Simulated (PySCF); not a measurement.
## Electron correlation in Si (silicon, neutral)

[Ne] 3s1 3p3, high-spin 5S determinant (an excited configuration). Calculation: PySCF 2.14, in x2c-QZVPPall (9s6p4d2f1g, 70 functions); the spin-free X2C one-electron Hamiltonian (Gaussian nucleus). Frozen: [Ne]; 4 electrons correlated.

```
  level  correlation energy (mhartree)
   CCSD                         -30.92
    (T)                          -0.63
CCSD(T)                         -31.55
```

Diagnostics: T1 = 0.0023, D1 = 0.0061, largest double amplitude 0.056.

Cost of the coupled-cluster step: about 6 core-seconds, for 4 correlated electrons.
